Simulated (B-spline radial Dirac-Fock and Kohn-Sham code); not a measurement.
Calculated with an atomic code on a B-spline grid, using Dirac-Fock (average of configuration) total-energy differences with a finite nucleus, the Breit interaction including its frequency dependence, and self-energy and vacuum-polarisation corrections. Free atoms and ions in their tabulated ground configurations, energies from the vacuum level.

**Question.** Order these levels by binding energy, lowest first.
A. No⁷⁺ 1s
B. Lr²⁺ 1s
C. Pa⁴⁺ 1s
D. Bi⁺ 1s
E. Fm⁷⁺ 1s
F. Rn²⁺ 1s

**Answer.** D (90538.8 eV), F (98419.8 eV), C (112639.2 eV), E (142041.1 eV), A (149324.9 eV), B (152979.6 eV).
